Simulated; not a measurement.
Kinetic energies: the exact non-interacting value of the Kohn-Sham orbitals and orbital-free approximations, as 100 (|E| - |E exact|)/|E exact|, negative where the magnitude is too small. Species: Cr [Ar] 3d5 4s1; Sb [Kr] 4d10 5s2 5p3. All-electron calculation, non-relativistic Kohn-Sham, LDA (Slater exchange, Perdew-Wang correlation), spin-polarised, spherical densities, point nucleus. Program: a radial shooting solver on a logarithmic mesh with Libxc functionals. Every spin shell is full or empty, so the densities are truly spherical. Functionals are evaluated on that one density, not self-consistently.

functional            Cr       Sb
exact (hartree)  1040.86  6306.91
Thomas-Fermi       -6.71    -5.26
von Weizsacker    -46.68   -58.76
TF + vW           +46.61   +35.98
TF + vW/9          -0.79    -0.68
LC94               -0.04    +0.07
APBEK              +0.07    +0.12
revAPBEK           +0.34    +0.29
Perdew 92          -0.78    -0.67
Thakkar            -0.40    -0.58
PG1               +20.55   +14.92
DePristo-Kress     -0.10    -0.10
Ernzerhof          -0.33    -0.41

Cost: of two timed runs behind this, the shorter took 0.18 s of wall time and the longer 0.24 s, on one thread (processor not recorded).
